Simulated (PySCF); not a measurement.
C₄H₁₀Si₂, SMILES C#C[SiH2][SiH2]CC. Heavy atoms are numbered as in [CH:1]#[C:2][SiH2:3][SiH2:4][CH2:5][CH3:6]. Hydrogens are named by the atom that carries them.

Coordinates come from a B3LYP-D3(BJ)/def2-SVP optimisation. The structure was generated by enumeration, and PubChem lists no compound with its InChIKey, so it may never have been made. The values are those of a single conformer.

All values below come from M06-2X/def2-TZVP in PySCF.

ESP charges are fitted to the potential on shells at 1.4 to 2.0 van der Waals radii. Atomic charges (e), one atom of each kind:

```
atom        Mulliken         IAO  meta-Löwdin  ESP fit
----------  --------  ----------  -----------  -------
C1 (CH)        -0.16       -0.19        -0.16    -0.38
C2             -0.21       -0.34        -0.29    -0.07
Si3 (SiH2)      0.12  (withheld)         0.39     0.16
Si4 (SiH2)      0.15  (withheld)         0.40     0.15
C5 (CH2)       -0.43       -0.53        -0.42    -0.05
C6 (CH3)       -0.43       -0.40        -0.32    -0.35
H on C1         0.20  (withheld)         0.17     0.30
H on Si3       -0.01  (withheld)        -0.08    -0.03
H on Si4       -0.01       -0.11        -0.09    -0.07
H on C5         0.17        0.15         0.12     0.06
H on C6         0.15  (withheld)         0.11     0.10
```

What belongs in the gaps? (The exact figures need the calculation; the answer reports its results.)


- Si3 (SiH2), IAO: 0.49
- Si4 (SiH2), IAO: 0.50
- H on C1, IAO: 0.20
- H on Si3, IAO: -0.10
- H on C6, IAO: 0.14

Computed Mayer and Wiberg (Löwdin basis) orders of the bonds:
```csv
bond,Mayer,Wiberg
C1–C2,2.95,3.01
C2–Si3,0.93,1.18
Si3–Si4,0.93,1.05
Si4–C5,0.97,1.15
C5–C6,0.92,1.32
```
